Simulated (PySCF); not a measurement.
A species of formula C5H12OP2 has this rotational fingerprint, computed with PBE0/pcSseg-1 in PySCF (dipole) on a GFN2-xTB geometry, gas phase:

```
Rotational constants : A = 2402, B = 1079, C = 974.5 MHz
Dipole components    : |μa| = 2.74 D, |μb| = 0.00 D, |μc| = 3.55 D
Inertial defect      : -160.21 u·Å²
κ                    : -0.85
```

Task: Which structure is it? (One computed conformer of each.)
A. `[CH3:1][P:2]1(=[O:3])[CH2:4][CH2:5][PH:6][CH2:7][CH2:8]1` with C1–P2–C4–C5 65°, P2–C4–C5–P6 65°, C4–C5–P6–C7 -70°, C5–P6–C7–C8 70°
B. `[CH2:1]=[CH:2][P@@:3]([CH3:4])(=[O:5])[P:6]([CH3:7])[CH3:8]` with C1–C2–P3–C4 -127°, C2–P3–P6–C7 -77°
C. `[CH2:1]=[C:2]([CH3:3])[P@@:4]([CH3:5])(=[O:6])[CH2:7][PH2:8]` with C1–C2–P4–C5 57°, C2–P4–C7–P8 -68°, P4–C7–P8–H -42° and 50°

Result: A. It is CP1(=O)CCPCC1, an asymmetric top, point group Cs. The candidates at the same level (rigid rotor, commonest isotopes):

```json
{"SMILES": "C=C[P@@](C)(=O)P(C)C", "A (MHz)": "1944", "B (MHz)": "1172", "C (MHz)": "958.7", "μa (D)": "0.04", "μb (D)": "0.15", "μc (D)": "2.20", "Δ (u·Å²)": "-164.12", "point group": "C1", "rotor": "asymmetric top"}
{"SMILES": "CP1(=O)CCPCC1", "A (MHz)": "2402", "B (MHz)": "1079", "C (MHz)": "974.5", "μa (D)": "2.74", "μb (D)": "0.00", "μc (D)": "3.55", "Δ (u·Å²)": "-160.21", "point group": "Cs", "rotor": "asymmetric top"}
{"SMILES": "C=C(C)[P@@](C)(=O)CP", "A (MHz)": "1636", "B (MHz)": "1129", "C (MHz)": "960.5", "μa (D)": "1.62", "μb (D)": "0.77", "μc (D)": "3.19", "Δ (u·Å²)": "-230.42", "point group": "C1", "rotor": "asymmetric top"}
```

`C=C[P@@](C)(=O)P(C)C` has A 19 % too low; `C=C(C)[P@@](C)(=O)CP` has A 32 % too low. In the right answer the mirror of this Cs structure is the ac plane, so μb vanishes by symmetry. No structure here is proved a minimum.

Run times: 3 timed runs behind this (PBE0/pcSseg-1 NMR shielding; inputs of 20 atoms) took 35 s to 1.9 min of wall time each, on one thread of Arm Neoverse V2 or Intel Xeon Platinum 8488C (where recorded). Some hosts were shared with other jobs.
